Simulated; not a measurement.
Reactions of `B[CH2][AlH][CH3]`.

Isolated molecules relaxed with PBE0-D4/def2-TZVP; ΔE leaves out vibrations. CCSD(T)/CBS is the MP2 limit (def2-TZVPP, def2-QZVPP) plus CCSD(T) − MP2 in def2-TZVPP, frozen cores. This one scheme is used for every species. Elements past krypton have def2 core potentials. For Ge, Te outer-core shells are correlated without core-valence functions, which leaves a few kJ/mol of doubt a bond. Scalar relativity is left out up to krypton. Each species was taken in one conformer, which may not be the lowest. Close contacts that the SMILES don't draw, and that count in the energies: H···Al 1.98 Å in `[CH3][AlH][SiH2]S[SiH3]`.

```tsv
reaction	HF/CBS(def2) (kcal/mol)	CCSD(T)/CBS(def2) (kcal/mol)
`B[CH2][AlH][CH3]` + `[BH2][AlH][CH2][SiH3]` → `[BH2][AlH][AlH][CH3]` + `BCC[SiH3]`	23.0	25.0
`B[CH2][AlH][CH3]` + `O[Si]S` → `B[CH2][AlH][OH]` + `C[Si]S`	-5.0	-5.3
`B[CH2][AlH][CH3]` + `CO[SiH2]S[SiH3]` → `[CH3][AlH][SiH2]S[SiH3]` + `BCOC`	52.3	48.9
`B[CH2][AlH][CH3]` + `CB[TeH]` → `CB[Te]C` + `B[CH2][AlH2]`	9.5	8.6
`B[CH2][AlH][CH3]` + `CC(O)F` → `BOC(C)F` + `[CH3][AlH][CH3]`	-25.9	-21.9
`B[CH2][AlH][CH3]` + `CN[SiH3]` → `BN(C)[SiH3]` + `[CH3][AlH][CH3]`	-24.8	-25.0
`B[CH2][AlH][CH3]` + `NC[CH2][GeH3]` → `BCCN` + `[CH3][AlH][CH2][GeH3]`	4.2	7.4
`B[CH2][AlH][CH3]` + `C[SiH](F)P` → `BP[SiH](C)F` + `[CH3][AlH][CH3]`	0.0	-0.3
`B[CH2][AlH][CH3]` + `F[SiH3]` → `[CH3][AlH][CH2][SiH2]F` + BH₃	3.7	5.8
`B[CH2][AlH][CH3]` + CH₃OH → `CO[CH2][AlH][CH3]` + BH₃	32.9	37.1
```

Largest T1 diagnostic: 0.015, for `O[Si]S`.

Wall-clock times of runs on species here (4 to 14 atoms): PBE0-D4/def2-TZVPP single point (28 runs), 0.45 to 10 s each; PBE0-D4/def2-TZVP vibrational analysis (22 runs), 3.5 s to 3.9 min each. They ran on 2 to 4 threads of various AMD EPYC, Arm Neoverse and Intel Xeon processors (where recorded). Some hosts were shared, so the times are rough. The program was a development build.
